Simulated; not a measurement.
Values are calculated unless marked as measured or tabulated.
All-electron atom: Pu+ in [Rn] 5f6 7s1. Level of theory: Dirac Kohn-Sham, RPBE, spin-unpolarised, spherical densities, finite nucleus; open shells fill j = l - 1/2 first; Fermi nuclear charge, rms radius 5.8948 fm (a radial shooting solver on a logarithmic mesh with Libxc functionals).

Spin-orbit splittings of the eigenvalues, e(l+1/2) - e(l-1/2), with zeta = 2 splitting/(2l+1) and mean radii in bohr:

\begin{tabular}{lrrrrr}
shell & occ. & splitting (eV) & zeta (eV) & <r> j=l-1/2 & <r> j=l+1/2 \\ \hline
2p & 6 & 4261 & 2840 & 0.04413 & 0.05463 \\
3p & 6 & 987.2 & 658.1 & 0.1336 & 0.1525 \\
3d & 10 & 198.0 & 79.18 & 0.1313 & 0.1369 \\
4p & 6 & 260.1 & 173.4 & 0.3070 & 0.3439 \\
4d & 10 & 47.54 & 19.02 & 0.3398 & 0.3507 \\
4f & 14 & 12.62 & 3.606 & 0.3379 & 0.3433 \\
5p & 6 & 63.02 & 42.02 & 0.6644 & 0.7439 \\
5d & 10 & 9.364 & 3.746 & 0.8289 & 0.8572 \\
5f & 6 & 1.004 & 0.2868 & 1.401 & 1.462 \\
6p & 6 & 9.795 & 6.530 & 1.596 & 1.851 \\
\end{tabular}

Cost: the run behind this took 0.28 s of wall time on one thread (processor not recorded).
